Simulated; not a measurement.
The gradient vanishes at this geometry of [GeH2F]− (point group Cs).

```xyz
4

Ge    -0.5223     0.0000    -0.0682
F     -0.2944     0.0000     2.0224
H     -0.2853     0.0000    -1.8958
H      1.1021     0.0000    -0.0583
```
Charge -1, spin multiplicity 1.

Question: Minimum or saddle, according to PBE/def2-TZVPD, restricted?

Answer: First-order saddle, 780i cm⁻¹. Harmonic wavenumbers (cm⁻¹): 780i, 260, 436, 907, 1119, 1747. The lowest imaginary mode moves mainly H3. Stepping along it and relaxing lowers the energy by 44.0 kcal/mol: the planar T-shaped ion folds, its long Ge1–H3 bond shortens, and the centre becomes pyramidal, angles summing to 281°, SMILES [F][GeH2-] (that point against this one: F–Ge 1.89 against 2.10 Å; Ge–H 1.65 against 1.62/1.84 Å; sorted bond angles differing by up to 71°), and the point group is then Cs (minimum).
